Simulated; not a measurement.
Q: The mean radii <r> (bohr) of the occupied orbitals of an atom or ion are listed with their occupations. All-electron calculation, scalar-relativistic Kohn-Sham, exchange-only LDA, spin-polarised, spherical densities, finite nucleus; Fermi nuclear charge, rms radius of each element as measured or else 0.836 A^(1/3) + 0.57 fm. Program: a radial shooting solver on a logarithmic mesh with Libxc functionals.

| orbital | occ. | <r> |
|---|---|---|
| 1s up | 1 | 0.01016 |
| 1s down | 1 | 0.01016 |
| 2s up | 1 | 0.04265 |
| 2s down | 1 | 0.04265 |
| 2p up | 3 | 0.04256 |
| 2p down | 3 | 0.04256 |
| 3s up | 1 | 0.1111 |
| 3s down | 1 | 0.1111 |
| 3p up | 3 | 0.1202 |
| 3p down | 3 | 0.1202 |
| 3d up | 5 | 0.1107 |
| 3d down | 5 | 0.1107 |
| 4s up | 1 | 0.2372 |
| 4s down | 1 | 0.2372 |
| 4p up | 3 | 0.2649 |
| 4p down | 3 | 0.2649 |
| 4d up | 5 | 0.2735 |
| 4d down | 5 | 0.2735 |
| 4f up | 7 | 0.2602 |
| 4f down | 7 | 0.2602 |
| 5s up | 1 | 0.4696 |
| 5s down | 1 | 0.4696 |
| 5p up | 3 | 0.5418 |
| 5p down | 3 | 0.5416 |
| 5d up | 5 | 0.6138 |
| 5d down | 5 | 0.6130 |
| 6s up | 1 | 0.9698 |
| 6s down | 1 | 0.9670 |
| 5f up | 7 | 0.7493 |
| 5f down | 7 | 0.7456 |
| 6p up | 3 | 1.208 |
| 6p down | 1 | 1.207 |
| 6d up | 5 | 1.706 |
| 7s up | 1 | 2.335 |
| 6d down | 4 | 1.721 |
| 7d up | 2 | 7.095 |

Name the element and its charge. Open shells, if any, are filled with parallel spins first.

A: Z = 110, darmstadtium, charge 0: Ds in [Hg] 5f14 6p4 6d9 7s1 7d2. The 1s radius gives Z: for a bare nucleus <r> = (2 gamma + 1)/(2Z) with gamma = sqrt(1 - (Z/c)^2), 0.009967 bohr for Z = 110, and screening makes it slightly larger (0.01016 here). The occupations add up to 110, and the charge is Z minus that.

The calculation behind this needed 0.37 s of wall time on one thread (processor not recorded).
